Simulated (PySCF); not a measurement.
Isomers of C4H11AlF3N, from PBE0-D3(BJ)/def2-SVP geometry optimisation, gas phase (PySCF). One conformer each, no zero-point energy, no frequencies.

Problem. Which isomer lies lowest at this level?
A. Al(NH2tBu)F3 (`CC(C)(C)[NH2]->[Al]([F])([F])[F]`): A = 1959, B = 832.8, C = 821.6 MHz, dipole 6.79 D
B. `[CH3:1][N+:2]([CH3:3])([AlH3-:4])[CH2:5][C:6]([F:7])([F:8])[F:9]` with C1–N2–C5–C6 -60°: A = 2296, B = 791.7, C = 766.6 MHz, dipole 3.30 D
C. Al(NMe2Et)F3 (`CC[N](C)(C)->[Al]([F])([F])[F]`): A = 1567, B = 1190, C = 1044 MHz, dipole 6.14 D

Solution. A. That is `CC(C)(C)[NH2]->[Al]([F])([F])[F]` (Al(NH2tBu)F3), 12.8 kcal/mol below the next.

```csv
SMILES,mapped SMILES,E (Eh),relative (kcal/mol),relative (kJ/mol),dipole (D)
CC(C)(C)[NH2]->[Al]([F])([F])[F],–,-754.94532,0.0,0.0,6.79
CC[N](C)(C)->[Al]([F])([F])[F],–,-754.92490,12.8,53.6,6.14
C[N+](C)([AlH3-])CC(F)(F)F,[CH3:1][N+:2]([CH3:3])([AlH3-:4])[CH2:5][C:6]([F:7])([F:8])[F:9],-754.66302,177.1,741.2,3.30
```

Run times: 3 timed runs behind this (PBE0-D3(BJ)/def2-SVP geometry optimisation; inputs of 20 atoms) needed 1.8 to 2.3 min of wall time each, on 1 to 2 threads of various AMD EPYC and Intel Xeon processors. The hosts were shared with other jobs.
